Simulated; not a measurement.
Question: The mean radii <r> (bohr) of the occupied orbitals of an atom or ion are listed with their occupations. Method: scalar-relativistic Kohn-Sham, r2SCAN, spin-polarised, spherical densities, finite nucleus; meta-GGA in the generalised Kohn-Sham scheme; Fermi nuclear charge, rms radius of each element as measured or else 0.836 A^(1/3) + 0.57 fm; computed with a radial shooting solver on a logarithmic mesh with Libxc functionals.

orbital  occ.      <r>
1s down     1  0.01322
1s up       1  0.01322
2s down     1  0.05548
2s up       1  0.05548
2p down     3  0.05200
2p up       3  0.05200
3s up       1   0.1431
3s down     1   0.1431
3p up       3   0.1478
3p down     3   0.1478
3d up       5   0.1347
3d down     5   0.1347
4s up       1   0.3092
4s down     1   0.3092
4p up       3   0.3336
4p down     3   0.3337
4d up       5   0.3460
4d down     5   0.3460
4f up       7   0.3405
4f down     7   0.3405
5s up       1   0.6416
5s down     1   0.6398
5p up       3   0.7215
5p down     3   0.7191
5d up       5   0.8399
5d down     5   0.8375
6s up       1    1.379
6s down     1    1.396
6p up       3    1.649
6p down     3    1.672
5f up       4    1.216

Name the element and its charge. Open shells, if any, are filled with parallel spins first.

Answer: Z = 94, plutonium, charge +4: Pu4+ in [Rn] 5f4. The 1s radius gives Z: for a bare nucleus <r> = (2 gamma + 1)/(2Z) with gamma = sqrt(1 - (Z/c)^2), 0.01306 bohr for Z = 94, and screening makes it slightly larger (0.01322 here). The occupations add up to 90, and the charge is Z minus that.

The run behind this took 0.23 s of wall time on one thread (processor not recorded).
